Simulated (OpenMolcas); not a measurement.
# At²⁺: effect of the active space

```json
{
 "Program": "OpenMolcas",
 "Method": "CASSCF",
 "Basis": "ANO-RCC-VDZP",
 "Scalar Hamiltonian": "DKH2, point nucleus",
 "Spin-orbit coupling": "RASSI with atomic mean-field integrals over the reference wave functions, term energies averaged over their components"
}
```

A. 3 electrons in 3 orbitals (6p); 2S+1 = 4 odd, 1 root; 2S+1 = 2 odd, 8 roots; cost of the order of 2.1 core-seconds
B. 5 electrons in 4 orbitals (6s 6p); 2S+1 = 4 odd, 1 root; 2S+1 = 2 odd, 8 roots; 2S+1 = 4 even, 3 roots; 2S+1 = 2 even, 9 roots; cost of the order of 9 core-seconds

Energies in cm-1 above 6s2 6p3 4S* 3/2.

```
                 Level      A      B
6s2 6p3 4S* 3/2 [53 %]    0.0    0.0
6s2 6p3 2D* 3/2 [56 %]  22508  23121
       6s2 6p3 2D* 5/2  29894  30725
       6s2 6p3 2P* 1/2  40516  38688
6s2 6p3 2P* 3/2 [60 %]  61763  60668
```

Between A and B the level of the table that moves most is 6s2 6p3 2P* 1/2, by 1800 cm-1 (lowest in B, highest in A).

Spin-orbit splittings of 6p shells tend to come out small when the coupling is added on scalar orbitals. With the s shell closed, the reference lacks s² → p² mixing (holds for A). Levels of configurations outside the active space are missing. Levels that lie high or do not pair safely by name in every column are left out.

A share in square brackets marks a mixed level and gives the weight of the term that names it, the lowest over the columns. * marks odd parity.
